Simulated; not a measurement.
A search over several starts for the lowest SCF solution of AlH2(NCO) (CH₂AlNO) at the given spin, in a small basis.

```yaml
crystal:
  periodic: [false, false, false]
  atoms:
    - {symbol: Al, position_ang: [0.619151, 1.070681, 0.000745]}
    - {symbol: H, position_ang: [2.191263, 1.000456, 0.044181]}
    - {symbol: H, position_ang: [-0.222428, 2.400491, -0.039581]}
    - {symbol: N, position_ang: [-0.268562, -0.459867, -0.005206]}
    - {symbol: C, position_ang: [-0.867390, -1.499045, -0.001636]}
    - {symbol: O, position_ang: [-1.452034, -2.512717, 0.001488]}
basis:
  gaussian: {orbitals: def2-SVP, initial_orbitals: start.molden}
hamiltonian: {xc: pbe0, dispersion: d4}
output: {orbitals: {seedname: orbitals}}
```

The file start.molden holds the orbitals of an earlier run on this structure, at another level or in another basis.

```sh
$ dft run in.yaml --threads 2 --pin off --events-out ev --progress --plain --max-ram 32768MiB --backend cpu
```

Shortened log:

```
Functional definition: PBE0
678 factors; integrals over basis functions are off by at most 1.1e-3 eV
mean field evaluation 1: about -11190.3530 eV, gradient 6.7e0 eV
mean field evaluation 2: about -11190.4453 eV, gradient 7.6e-2 eV
mean field evaluation 4: about -11190.6029 eV, gradient 1.2e-3 eV
mean field evaluation 8: about -11185.7663 eV, gradient 5.0e1 eV
mean field evaluation 16: about -11190.6028 eV, gradient 2.0e-1 eV
mean field -11190.60286637 eV, -411.2470700762 hartree, gradient 2.1e-5 eV, S^2 0.000000; 1 other end points of the search recorded, 0 dependent functions left out
reference -11190.60289181 eV, -411.2470710109 hartree; 18, 18 occupied and 52, 52 virtual orbitals, 678 factors
Total energy: -11190.68361530 eV, -411.2500375445 hartree
```

Run time 0.85 s (2 threads of AMD EPYC 7R13 on a shared host).
